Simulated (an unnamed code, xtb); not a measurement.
## Two structures of CH4AlFSe

We compare I, `C[Se][AlH][F]`, a singlet, with II, a singlet given by its coordinates. Both are isolated molecules in the gas phase, relaxed with B3LYP-D3(BJ)/6-311G**; the shapes shown needn't be the lowest conformers.

I (Å):

```yaml
atoms:
  - { symbol: C, position_ang: [-0.1309, -2.6546, 1.5457] }
  - { symbol: Al, position_ang: [1.2555, -1.8160, -1.2568] }
  - { symbol: F, position_ang: [2.2517, -3.0631, -0.7319] }
  - { symbol: Se, position_ang: [-0.5056, -1.2970, 0.1278] }
  - { symbol: H, position_ang: [0.0243, -2.1193, 2.4792] }
  - { symbol: H, position_ang: [0.7528, -3.2309, 1.2860] }
  - { symbol: H, position_ang: [-1.0007, -3.3027, 1.6172] }
  - { symbol: H, position_ang: [1.5671, -1.0980, -2.6132] }
```

II (Å):

```xyz
8

C     0.5493    0.4868   -0.7361
Al   -0.2469    0.5881    1.0318
F     0.1790   -0.6124    2.1300
Se    2.0673    1.6303    0.0212
H     0.9867   -0.4073   -1.1714
H     0.1210    1.1119   -1.5191
H    -1.3035    1.6661    1.4541
H     2.7422    0.5029    0.6872
```

Close contacts (Å): C1–Al2 1.94, C1–Se4 2.05, Al2–F3 1.68, Al2–Se4 2.73, C1–H5 1.09, C1–H6 1.09, Al2–H7 1.57, Se4–H8 1.47.

Runs give these differences E(II) − E(I): GFN2-xTB +30.6 kcal/mol; HF/STO-3G +37.0 kcal/mol (at GFN2-xTB geometries); r2SCAN-D4/def2-SVP +23.2 kcal/mol (at GFN2-xTB geometries).

Q: Estimate E(II) − E(I) at the level CCSD(T)/def2-SVP + ΔMP2/def2-TZVPP.

A: Calculated at CCSD(T)/def2-SVP + ΔMP2/def2-TZVPP: E(II) − E(I) = +22.9 kcal/mol, so structure I lies lower.

Level by level:

| level | geometry | E(II) − E(I) (kcal/mol) | departure from the last row (kcal/mol) | job, with rough time for the two |
| --- | --- | --- | --- | --- |
| GFN2-xTB | GFN2-xTB | +30.6 | +7.7 | optimisation |
| HF/STO-3G | GFN2-xTB | +37.0 | +14.1 | single point, 0.32 s |
| r2SCAN-D4/def2-SVP | GFN2-xTB | +23.2 | +0.3 | single point, 3.3 s |
| B3LYP-D3(BJ)/6-311G** | B3LYP-D3(BJ)/6-311G** | +24.0 | +1.1 | optimisation, 55 s |
| HF/def2-SVP | B3LYP-D3(BJ)/6-311G** | +26.5 | +3.6 | part of the CCSD(T) run |
| MP2/def2-SVP | B3LYP-D3(BJ)/6-311G** | +24.0 | +1.1 | part of the CCSD(T) run |
| CCSD(T)/def2-SVP | B3LYP-D3(BJ)/6-311G** | +23.1 | +0.2 | single point |
| CCSD(T)/def2-SVP + ΔMP2/def2-TZVPP | B3LYP-D3(BJ)/6-311G** | +22.9 |  | single point, 22 s |

The levels shown agree on the order. The largest departure from CCSD(T)/def2-SVP + ΔMP2/def2-TZVPP is that of HF/STO-3G, 14.1 kcal/mol. The last row adds to CCSD(T) the change of the MP2 difference between the two basis sets, here −0.2 kcal/mol.

With harmonic frequencies from B3LYP-D3(BJ)/6-311G** (ideal gas, rigid rotor, one conformer each, 298.15 K, 1 atm): on the last row, ΔE + ΔZPE = +20.5, ΔH = +20.4, ΔG = +21.0 kcal/mol.

The correlated steps freeze 16 core orbitals; the filled d shell of Se is correlated, in a basis made for valence electrons. Mirror images aren't counted in ΔG. Codes used: unnamed code, xtb 6.7.1; the last row on 2 threads of Arm Neoverse V2 on a shared host.
